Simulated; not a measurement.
Starting geometry of a relaxation: SiF(OH)3, start shape: tetrahedral.

```xyz
8

Si    -0.1635     0.0000     0.3717
F     -0.1635     0.0000     2.1391
O      1.5921     0.0000    -0.2490
H      2.2716     0.0000     0.4432
O     -1.0413     1.5204    -0.2490
H     -0.7270     1.8551    -1.1035
O     -1.0413    -1.5204    -0.2490
H     -0.7270    -1.8551    -1.1035
```
Charge 0, spin multiplicity 1.

Level of theory: PBE/def2-TZVP, restricted.

After 20 energy evaluations the energy has fallen by 49.7 kcal/mol and the intended bonds are there, in a shape that is tetrahedral. The end point (Cs): first-order saddle, 114i cm⁻¹. The lowest imaginary mode moves mainly H8, H6. The symmetry of the start probably held the run here.
Displaced along the imaginary mode, the structure relaxes by a further 1.07 kcal/mol and now the bonds are those of the previous point, in a shape that is tetrahedral (now against before: another conformation, H–O–Si–O torsions 62/63/176/177° against 46/121/169°). The end point (C3): minimum.

Final geometry:
```xyz
8

Si    -0.0128    -0.0007     0.0909
F     -0.2197    -0.0722     1.6908
O      1.5544    -0.3104    -0.2658
H      2.2208     0.2611     0.1447
O     -0.4137     1.4954    -0.4383
H     -1.3071     1.8103    -0.2336
O     -0.9714    -1.1155    -0.6283
H     -0.8504    -2.0390    -0.3603
```

Bonds are judged by distance (1.2 times the sum of covalent radii, 1.32 for bridging hydrogen, 1.5 where pieces are held stiffly; atoms across a flat four-ring of two O, N, S or halogen bridges, and doubly bridged s-block atoms, are not joined).
